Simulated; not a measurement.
One change: `[SiH3]CC[AsH2]` becomes `[SiH3]C[CH2][GaH2]`.

PBE0-D4/def2-TZVP geometries, multiplicity 1. Each molecule was computed in one conformer, which needn't be the lowest.

Scalar relativity is left out up to krypton.

```json
{"property": "LUMO energy (B3LYP/def2-TZVPP) / eV", "`[SiH3]CC[AsH2]`": "-0.04"}
{"property": "HOMO energy (B3LYP/def2-TZVPP) / eV", "`[SiH3]CC[AsH2]`": "-6.87"}
{"property": "size of the dipole moment (PBE/def2-TZVPP) / D", "`[SiH3]CC[AsH2]`": "0.34"}
{"property": "LUMO energy (ωB97M-V/def2-TZVPP) / eV", "`[SiH3]CC[AsH2]`": "1.85"}
{"property": "LUMO energy (PBE/def2-TZVPP) / eV", "`[SiH3]CC[AsH2]`": "-0.62"}
{"property": "HOMO energy (PBE0/def2-TZVPP) / eV", "`[SiH3]CC[AsH2]`": "-7.06"}
```

Q: Give the same properties after the change, and the shifts. (Estimate.)

A: The calculation gave: 
```
                                      property  `[SiH3]C[CH2][GaH2]`  shift
           LUMO energy (B3LYP/def2-TZVPP) / eV                 -1.20  -1.16
           HOMO energy (B3LYP/def2-TZVPP) / eV                 -7.21  -0.34
size of the dipole moment (PBE/def2-TZVPP) / D                  1.75   1.41
         LUMO energy (ωB97M-V/def2-TZVPP) / eV                  0.73  -1.12
             LUMO energy (PBE/def2-TZVPP) / eV                 -1.81  -1.19
            HOMO energy (PBE0/def2-TZVPP) / eV                 -7.41  -0.35
```

With PBE0 the HOMO falls by 0.35 eV and the LUMO falls by 1.19 eV, so the gap narrows by about 0.84 eV. PBE moves the HOMO by -0.25 eV and ωB97M-V by -0.42 eV. Dipoles are sizes alone; their direction can turn.

B3LYP here is the variant with VWN-RPA as its local correlation; programs differ in this.

Positive LUMOs are unbound, so they and the gaps depend on the basis.

Wall-clock times of runs on species here (13 atoms): PBE0-D4/def2-TZVPP single point (2 runs), 4.2 to 4.8 s each; B97M-V/def2-TZVPP single point, 14 s; wB97M-V/def2-TZVPP single point (2 runs), 17 s each; PBE0-D4/def2-TZVP relaxation (2 runs), 37 to 65 s each; PBE0-D4/def2-TZVP vibrational analysis, 3.8 min. They ran on 4 threads of Arm Neoverse V1. The hosts were shared with other jobs. The program was a development build.
